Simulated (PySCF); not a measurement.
AlBrH₂. Atoms are numbered in the order given.

```xyz
4

Al     0.0000     0.0000     1.5578
H      0.0000     1.3910     2.2846
H      0.0000    -1.3910     2.2846
Br     0.0000     0.0000    -0.7092
```
Charge 0, spin multiplicity 1.

Geometry: B3LYP-D3(BJ)/def2-TZVP.

Computed with B3LYP/def2-TZVPD run with PySCF.

Mulliken values depend strongly on the basis, most of all with diffuse functions as here. Atomic charges (e):

```
atom    IAO  Mulliken  meta-Löwdin
----  -----  --------  -----------
Al1    0.72      0.37          ___
H2    -0.21     -0.08          ___
H3    -0.21     -0.08          ___
Br4   -0.30     -0.21          ___
```

Complete the blanks. (Estimate from the structure and the level; the computed values follow.)


- Al1, meta-Löwdin: 0.59
- H2, meta-Löwdin: -0.14
- H3, meta-Löwdin: -0.14
- Br4, meta-Löwdin: -0.31
